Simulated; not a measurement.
Geometry optimisation, RKS PBE0/def2-SVP.

Input:

```yaml
crystal:
  periodic: [false, false, false]
  atoms:
    - { symbol: "N", position_ang: [-1.719, -0.2519, 2.0415] }
    - { symbol: Sn, position_ang: [-0.1364, -1.3111, 1.4311] }
    - { symbol: Si, position_ang: [1.0568, -0.0296, -0.3648] }
    - { symbol: Si, position_ang: [-0.2576, 0.4427, -2.0115] }
    - { symbol: S, position_ang: [1.8406, 1.7947, 0.458] }
    - { symbol: H, position_ang: [-1.6692, -0.10466, 3.11011] }
    - { symbol: H, position_ang: [-2.58045, -0.88377, 1.95808] }
    - { symbol: H, position_ang: [-0.6304, -2.8257, 0.776] }
    - { symbol: H, position_ang: [0.9342, -1.5546, 2.8397] }
    - { symbol: H, position_ang: [2.2094, -0.8354, -0.8409] }
    - { symbol: H, position_ang: [-0.8551, -0.8238, -2.5527] }
    - { symbol: H, position_ang: [0.3859, 1.2067, -3.0332] }
    - { symbol: H, position_ang: [-1.499, 1.251, -1.4914] }
    - { symbol: H, position_ang: [2.3703, 2.2, -0.7398] }
basis:
  gaussian: { orbitals: def2-SVP }
hamiltonian:
  xc: pbe0
relax:
  f_tol: 0.015
  max_steps: 40
```

Run as:

```bash
$ dft run input.yaml --threads 2 --pin off --max-ram 3072MiB --backend cpu --events-out ev --progress --plain --runs-dir out
```

Q: Where does it end, and by what steps?

A: It did not converge within its limit. After 39 steps the energy has fallen by 0.661 eV; H6 moved furthest, 1.53 Å.

| step | energy less start (eV) | largest force component (eV/Å) | accepted |
| --- | --- | --- | --- |
| 0 | 0.0000 | 3.395 | yes |
| 2 | -0.5801 | 0.317 | yes |
| 4 | -0.6056 | 0.170 | yes |
| 6 | -0.6312 | 0.103 | yes |
| 8 | -0.6367 | 0.651 | no |
| 10 | -0.6449 | 0.195 | yes |
| 12 | -0.6480 | 0.025 | yes |
| 14 | -0.6490 | 0.031 | yes |
| 16 | -0.6495 | 0.015 | yes |
| 18 | -0.6503 | 0.039 | yes |
| 20 | -0.6514 | 0.094 | yes |
| 22 | -0.6518 | 0.224 | no |
| 24 | -0.6550 | 0.099 | yes |
| 26 | -0.6561 | 0.158 | no |
| 28 | -0.6572 | 0.042 | yes |
| 30 | -0.6578 | 0.039 | yes |
| 32 | -0.6584 | 0.030 | yes |
| 34 | -0.6594 | 0.069 | yes |
| 36 | -0.6603 | 0.041 | yes |
| 38 | -0.6606 | 0.026 | yes |
| 39 | -0.6606 | 0.059 | yes |

```xyz
14
Properties=species:S:1:pos:R:3
N -1.905 -0.760 1.389
Sn 0.052 -1.354 1.621
Si 1.196 -0.180 -0.365
Si -0.499 0.676 -1.744
S 2.340 1.458 0.472
H -2.059 0.210 1.661
H -2.559 -1.330 1.923
H 0.011 -3.059 1.445
H 0.730 -0.942 3.151
H 2.076 -1.128 -1.123
H -1.319 -0.422 -2.340
H 0.122 1.468 -2.854
H -1.368 1.591 -0.945
H 2.634 2.044 -0.711
```

The run took 3.4 min on 2 threads of Arm Neoverse V2 (shared host), peak memory 0.4 GiB.
